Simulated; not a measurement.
Ionisation ladder of niobium, from Nb22+ to Nb40+. Each ion is in the ground configuration listed by NIST, and IE = E(next ion) - E(this ion), with E = 0 for the bare nucleus. All-electron calculation, Dirac Kohn-Sham, relativistic LDA (MacDonald-Vosko exchange, VWN5 correlation), spin-unpolarised, spherical densities, finite nucleus; open shells fill j = l - 1/2 first; Fermi nuclear charge, rms radius 4.324 fm. Program: a radial shooting solver on a logarithmic mesh with Libxc functionals.

| species | configuration | E (hartree) | IE, Delta-SCF (eV) | <r> HOMO (bohr) | IE, NIST (eV) | kind | error (eV) |
|---|---|---|---|---|---|---|---|
| Nb22+ | [Ar] 3d1 | -3522.32825 | 1001.3 | 0.355 | 1000 | theory | +1.3 |
| Nb23+ | [Ar] | -3485.53089 | 1177.2 | 0.392 | 1176 | semi-emp. | +1.2 |
| Nb24+ | [Ne] 3s2 3p5 | -3442.27053 | 1235.8 | 0.388 | 1231 | semi-emp. | +5.2 |
| Nb25+ | [Ne] 3s2 3p4 | -3396.85723 | 1295.0 | 0.384 | 1294 | semi-emp. | +1.3 |
| Nb26+ | [Ne] 3s2 3p3 | -3349.26538 | 1354.9 | 0.380 | 1368 | semi-emp. | -13.1 |
| Nb27+ | [Ne] 3s2 3p2 | -3299.47206 | 1439.0 | 0.370 | 1439 | semi-emp. | 0.0 |
| Nb28+ | [Ne] 3s2 3p1 | -3246.58981 | 1500.9 | 0.366 | 1488 | semi-emp. | +12.9 |
| Nb29+ | [Ne] 3s2 | -3191.43444 | 1626.4 | 0.380 | 1626 | semi-emp. | +0.5 |
| Nb30+ | [Ne] 3s1 | -3131.66546 | 1682.8 | 0.377 | 1685.0 | semi-emp. | -2.1 |
| Nb31+ | [Ne] | -3069.82227 | 4015.1 | 0.136 | 4020 | semi-emp. | -5.0 |
| Nb32+ | [He] 2s2 2p5 | -2922.27081 | 4186.4 | 0.134 | 4187 | semi-emp. | -0.6 |
| Nb33+ | [He] 2s2 2p4 | -2768.42185 | 4360.0 | 0.133 | 4369 | semi-emp. | -9.0 |
| Nb34+ | [He] 2s2 2p3 | -2608.19466 | 4535.5 | 0.131 | 4540 | semi-emp. | -4.5 |
| Nb35+ | [He] 2s2 2p2 | -2441.51843 | 4825.0 | 0.126 | 4815 | semi-emp. | +10.0 |
| Nb36+ | [He] 2s2 2p1 | -2264.20193 | 5008.4 | 0.125 | 5011 | semi-emp. | -2.6 |
| Nb37+ | [He] 2s2 | -2080.14813 | 5264.7 | 0.147 | 5265 | semi-emp. | -0.3 |
| Nb38+ | [He] 2s1 | -1886.67247 | 5407.7 | 0.146 | 5426.1 | theory | -18.4 |
| Nb39+ | [He] | -1687.94464 | 22655 | 0.0359 | 22648.0 | theory | +6.5 |
| Nb40+ | 1s1 | -855.40381 | 23277 | 0.0356 | 23388.9 | theory | -112.1 |

Reference values: NIST Atomic Spectra Database (exp. = measured, semi-emp. = semi-empirical, theory = theoretical value adopted there). Errors are taken from the NIST values before rounding. The ionisation energy per charge of the ion left behind rises most, in proportion, at Nb39+ ([He]), from 138.66 to 566.36 eV. Against the entries that are not theoretical the mean signed error is 0.0 % and the largest -1.0 %. Spin polarisation and multiplet splitting are left out, so open shells lie too high by an amount that depends on their filling.

Beside tabulated values, note that spin-unpolarised runs miss the spin-polarisation part of the exchange energy of open shells.

Run times: 19 timed runs behind this took 0.02 to 0.07 s of wall time each (median 0.05 s), on one thread (processor not recorded).
